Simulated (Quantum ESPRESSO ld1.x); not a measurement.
Values are calculated unless marked as measured or tabulated.
Species: V. Configuration: [Ar] 3d2 4s1.5 4p1.5 (fractional occupations, a model configuration).

Level of theory: Dirac Kohn-Sham, PBE, spin-unpolarised, spherical densities, point nucleus; open shells fill j = l - 1/2 first (ld1.x of Quantum ESPRESSO 7.5).

Energy parts (hartree):
| part | energy |
|---|---|
| total | -948.737 |
| kinetic | 958.965 |
| electron-nucleus | -2254.158 |
| Hartree | 391.315 |
| exchange-correlation | -44.858 |

Orbitals (lengths in bohr, moments of r in powers of bohr; <r^-3> diverges for s and p1/2):
orbital	occ.	eigenvalue (hartree)	<r^2>	<r^4>	<1/r>	<r^-3>
1s1/2	2	-197.385	0.005937	0.00009071	22.84	-
2s1/2	2	-22.4445	0.1123	0.02216	4.812	-
2p1/2	2	-18.9599	0.09143	0.01720	4.748	-
2p3/2	4	-18.6992	0.09316	0.01780	4.682	304.5
3s1/2	2	-2.84635	1.017	1.662	1.502	-
3p1/2	2	-1.89618	1.162	2.338	1.382	-
3p3/2	4	-1.86464	1.180	2.413	1.368	37.09
3d3/2	2	-0.41277	2.045	10.43	1.048	3.031
3d5/2	0	-0.40989	2.057	10.57	1.045	2.993
4s1/2	1.5	-0.25276	10.53	180.2	0.4314	-
4p1/2	1.5	-0.10582	17.93	566.5	0.3312	-
4p3/2	0	-0.10397	18.21	584.6	0.3283	2.178

The highest occupied level is 4p1/2 at -2.879 eV. The configuration is held as typed, so some empty levels lie below it. Summed over all electrons, <r^2> = 56.65 bohr^2, which gives a Langevin (diamagnetic) susceptibility term of -44.9 x 10^-6 cm^3/mol. The density falls to 0.001 e/bohr^3 at r = 5.04 bohr.

Run time: the run behind this needed 0.75 s of wall time on one thread of Intel Xeon at 2.6 GHz. The host was shared, so the time is rough.
